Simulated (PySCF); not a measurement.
A structure optimised at B3LYP-D3(BJ)/def2-SVP, used in a PySCF frequency run:

```xyz
13

C      2.1770    -0.3994     0.2354
B      0.7356     0.1488     0.0298
O      0.3350     1.1524    -0.8142
C     -1.0710     0.9265    -0.5021
C     -0.7465    -0.1508     0.5698
O     -1.2323    -1.4569     0.3683
H      2.9258     0.1177    -0.3840
H      2.1982    -1.4769    -0.0065
H      2.4755    -0.3212     1.2955
H     -1.6044     0.5213    -1.3767
H     -1.5494     1.8608    -0.1631
H     -0.9430     0.2231     1.5943
H     -2.1590    -1.4913     0.6394
```

Q: Write its SMILES and formula.

A: CB1OC[C@H]1O, C3H7BO2

Q: What are its rotational constants (standard atomic weights)?

A: 4.9990, 3.3222, 2.1704 GHz
